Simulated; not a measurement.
**Strength of the Te–Si bond: C2H8SiTe → C2H5Te + SiH3**

Species: C2H8SiTe `CC[Te][SiH3]`, singlet; C2H5Te `CC[Te]`, doublet; SiH3 (silyl radical) `[SiH3]`, doublet. 

Shapes, held fixed at every level: PBE0-D4/def2-TZVP. Flexible molecules stand in one conformer, not always the lowest. Programs: an electronic-structure code. The zero-point and thermal change to 298 K, harmonic and unscaled (PBE0-D4/def2-TZVP), is -10.9 kJ/mol.

**Question.** Estimate ΔH(298 K) of this reaction.

**Answer.** The highest level, CCSD(T)/def2-TZVPP, gives ΔH(298 K) = +270.9 kJ/mol; the levels span +170.9 to +281.4. The column of differences is taken from that level and isn't an error. Hartree–Fock misses the correlation of the pair that is broken and comes out low. No measured value is set beside it here. Open shells run unrestricted unless RO is named. For atoms past krypton def2 sets carry core potentials with scalar relativity. Correlated rows may include outer-core shells of Te, which these sets cover unevenly. Core time is wall time times threads, on shared x86 and Arm servers, and rough.

```json
{"level": "HF/def2-SVP", "kind": "Hartree–Fock", "ΔH(298 K) (kJ/mol)": "+170.9", "less CCSD(T)/def2-TZVPP": "-100.0", "core time (sum over the molecules)": "–"}
{"level": "PBE-D4/def2-TZVPP", "kind": "GGA", "ΔH(298 K) (kJ/mol)": "+277.5", "less CCSD(T)/def2-TZVPP": "+6.6", "core time (sum over the molecules)": "68 s"}
{"level": "r2SCAN0-D4/def2-TZVPP", "kind": "global hybrid", "ΔH(298 K) (kJ/mol)": "+262.9", "less CCSD(T)/def2-TZVPP": "-8.0", "core time (sum over the molecules)": "2.1 min"}
{"level": "wB97X-V/def2-TZVPP", "kind": "range-separated hybrid", "ΔH(298 K) (kJ/mol)": "+281.4", "less CCSD(T)/def2-TZVPP": "+10.5", "core time (sum over the molecules)": "3 min"}
{"level": "B2PLYP/def2-TZVPP", "kind": "double hybrid", "ΔH(298 K) (kJ/mol)": "+264.3", "less CCSD(T)/def2-TZVPP": "-6.6", "core time (sum over the molecules)": "1.7 min"}
{"level": "MP2/def2-SVP", "kind": "perturbation theory", "ΔH(298 K) (kJ/mol)": "+255.5", "less CCSD(T)/def2-TZVPP": "-15.4", "core time (sum over the molecules)": "–"}
{"level": "CCSD(T)/def2-TZVPP", "kind": "coupled cluster or CI", "ΔH(298 K) (kJ/mol)": "+270.9", "less CCSD(T)/def2-TZVPP": "0.0", "core time (sum over the molecules)": "44 min"}
```

Cost: 21 timed runs behind this (inputs of 4 to 12 atoms) took 0.41 s to 7.5 min of wall time each (median 12 s), on 2 to 4 threads of AMD EPYC 7R13 (where recorded). Of these: PBE-D4/def2-TZVPP single point (3 runs), 0.6 to 12 s each; r2SCAN0-D4/def2-TZVPP single point (3 runs), 1.5 to 22 s each; CCSD(T)/def2-SVP single point (3 runs), 0.41 to 13 s each; wB97X-V/def2-TZVPP single point (3 runs), 2.7 to 28 s each; PBE0-D4/def2-TZVP vibrational analysis (3 runs), 19 s to 5.2 min each; CCSD(T)/def2-TZVPP single point (3 runs), 2.5 s to 7.5 min each. This isn't a like-for-like benchmark. Some hosts were shared, and the program was a development build.
